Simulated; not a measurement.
Computed with an electronic-structure code on PBE0-D4/def2-TZVP structures; ΔE is electronic, products minus reactants. CCSD(T)/CBS adds triple-zeta CCSD(T) − MP2 to the extrapolated MP2 energy (def2 sets, frozen cores). Functionals use def2-TZVPP. B3LYP here is the variant with VWN-RPA as its local correlation; programs differ in this. def2 core potentials past Kr. For As, Sn outer-core shells are correlated without core-valence functions, which leaves a few kJ/mol of doubt a bond. Scalar relativity is left out up to krypton. Each species was taken in one conformer, which may not be the lowest.

`CC[SiH2][SnH3]` + `[SiH3]C[AsH2]` → `C[AsH]C[SiH3]` + `C[SiH2][SnH3]`  (substitution at a C–C bond)

```tsv
level	ΔE (kcal/mol)	difference from CCSD(T)/CBS
r2SCAN-D4	-5.9	-0.4
B3LYP-D4	-5.3	0.2
ωB97X-V	-5.3	0.2
PBE	-5.6	-0.1
SCS-MP2/def2-TZVPP	-6.3	-0.8
CCSD/def2-TZVPP	-5.8	-0.3
CCSD(T)/def2-TZVPP	-5.8	-0.3
MP2/def2-QZVPP	-6.5	-1.0
HF/CBS(def2)	-5.7	-0.2
MP2/CBS(def2)	-6.4	-0.9
CCSD(T)/CBS	-5.5	0
```

Largest T1 diagnostic among the species: 0.012.

CCSD(T)/CBS has its own doubt, a few kJ/mol and more with outer-core shells, so smaller differences from it don't rank the levels.

Wall-clock times of runs on species here: PBE0-D4/def2-TZVP vibrational analysis (3 runs), 95 s to 3.7 min each. They ran on 2 to 4 threads of various AMD EPYC and Arm Neoverse processors. Shared hosts; development build.
